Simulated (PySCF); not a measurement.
Here is a job for PySCF.
```python
from pyscf import gto, scf, mcscf, mrpt
import numpy

mol = gto.Mole()
mol.atom = '''
    N    -0.688713   -0.174638    0.097134
    N     0.691898    0.178219    0.061436
    H    -1.221083    0.674604    0.262846
    H    -1.476767   -1.179577   -1.996542
    H     1.231258   -0.663162    0.243803
    H     0.984599    0.556853   -0.841410
'''
mol.basis = 'cc-pvdz'
mol.charge = 0
mol.spin = 0
mol.verbose = 3
mol.build()

mf = scf.RHF(mol)
mf.kernel()
mc = mcscf.CASSCF(mf, 5, 4)
mc.fix_spin_(ss=0.0)
mc.kernel()
occ = numpy.linalg.eigvalsh(mc.fcisolver.make_rdm1(mc.ci, mc.ncas, mc.nelecas))[::-1]
ss = mc.fcisolver.spin_square(mc.ci, mc.ncas, mc.nelecas)[0]
print('natural occupations', occ.round(4), ' <S^2>', round(ss, 4))
e2 = mrpt.NEVPT(mc).kernel()
print('E(NEVPT2) = %.10f' % (mc.e_tot + e2))
```

Q: Give the NEVPT2 correction at the level CASSCF(4,5)+NEVPT2/cc-pVDZ (PySCF).

A: -0.2965 Eh

Q: Estimate the number of basis functions that CASSCF(4,5)+NEVPT2/cc-pVDZ returns for this input.

A: 48

Q: Estimate the natural occupations of the active orbitals that CASSCF(4,5)+NEVPT2/cc-pVDZ returns for this input.

A: 1.98, 1.37, 0.63, 0.02, 0.00

Q: Estimate the total energy that CASSCF(4,5)+NEVPT2/cc-pVDZ returns for this input.

A: -111.3975 Eh
